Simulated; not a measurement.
Q: Th2+, configuration [Rn] 6d1 7s1 (not the ground configuration). Calculated with a radial shooting solver on a logarithmic mesh with Libxc functionals: Dirac Kohn-Sham, BLYP, spin-unpolarised, spherical densities, point nucleus; open shells are shared between the two j in proportion to 2j + 1.

Spin-orbit splittings of the eigenvalues, e(l+1/2) - e(l-1/2), with zeta = 2 splitting/(2l+1) and mean radii in bohr:

| shell | occ. | splitting (eV) | zeta (eV) | <r> j=l-1/2 | <r> j=l+1/2 |
|---|---|---|---|---|---|
| 2p | 6 | 3436 | 2291 | 0.04745 | 0.05741 |
| 3p | 6 | 786.9 | 524.6 | 0.1430 | 0.1610 |
| 3d | 10 | 161.4 | 64.55 | 0.1390 | 0.1443 |
| 4p | 6 | 202.8 | 135.2 | 0.3303 | 0.3664 |
| 4d | 10 | 37.49 | 15.00 | 0.3643 | 0.3753 |
| 4f | 14 | 9.556 | 2.730 | 0.3677 | 0.3732 |
| 5p | 6 | 46.54 | 31.03 | 0.7286 | 0.8078 |
| 5d | 10 | 6.842 | 2.737 | 0.9136 | 0.9420 |
| 6p | 6 | 8.051 | 5.367 | 1.705 | 1.917 |
| 6d | 1 | ? | ? | 2.671 | 2.766 |

Estimate the 6d splitting.

A: 0.6994 eV (zeta = 0.2798 eV).

The calculation behind this took 0.28 s (wall time) on one thread (processor not recorded).
